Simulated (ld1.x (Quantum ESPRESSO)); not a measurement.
**bromine: excitation energies, all-electron against TM**

bromine, norm-conserving Troullier–Martins (Kleinman–Bylander form), made with ld1.x (Quantum ESPRESSO) 7.5 (PW91, scalar-relativistic). Core [Ne] 3s2, reference 3p6 3d10 4s2 4p5. Waves: 4s (bound): rc 1.68 bohr; 3p (bound): rc 0.84 bohr; 3d (bound): rc 1.22 bohr. Local part: the d channel. Core correction: a·sin(br)/r model core inside 0.65 bohr.

Occupied shells without a wave of their own: 4p. They enter only through the test configuration that unscreens the potential, and ld1.x also counts them in the model core charge.

Energies are relative to the spin-unpolarised reference configuration 3p6 3d10 4s2 4p5; without spin polarisation the order of configurations can differ from experiment.

ld1.x takes every shell without a wave as core, so the model core holds the 4p electrons as well and exchange and correlation see them twice. This cancels in the reference configuration, but the file is broken for other ones, and its errors say nothing about a proper core correction.

```tsv
valence configuration	charge	ΔE all-electron (eV)	error AE − PS (meV)
3p6 3d10 4s2 4p4	+1	12.611	+2546
3p6 3d10 4s2 4p3	+2	35.443	+6050
3p6 3d10 4s2 4p2	+3	69.517	+10442
3p6 3d9 4s2 4p6	0	64.373	-2572
3p6 3d10 4s2 4p5.3	-0.3	-1.978	-562
3p6 3d10 4s1 4p5	+1	25.638	+275
3p6 3d9 4s2 4p5	+1	78.560	+291
```

Levels in the configuration 3p6 3d10 4s2 4p5.3:

| level | all-electron (eV) | pseudo (eV) |
| --- | --- | --- |
| 3p | -170.589 | -171.008 |
| 3d | -63.855 | -64.272 |
| 4s | -17.422 | -17.742 |
| 4p | -5.305 | -3.598 |

These tests converged, but a pseudo level misses the all-electron one widely, so the file describes the atom poorly there or has found another state: 3p6 3d10 4s2 4p4: 4p by 3.0 eV; 3p6 3d10 4s2 4p3: 4p by 4.0 eV; 3p6 3d10 4s2 4p2: 4p by 4.8 eV; 3p6 3d9 4s2 4p6: 4p by 2.3 eV; 3p6 3d10 4s2 4p5.3: 4p by 1.7 eV; 3p6 3d10 4s1 4p5: 4p by 2.9 eV; 3p6 3d9 4s2 4p5: 4p by 3.4 eV.

Note: ghost state, extra bound levels that the all-electron valence spectrum of the same l lacks: s at -368.6 eV. A true bound ghost makes a file unfit for plane-wave use. The potential misses its own reference levels by up to 2.0 eV, so it is not fit for use.

The run behind this took 2.4 s of wall time on one thread (processor not recorded).
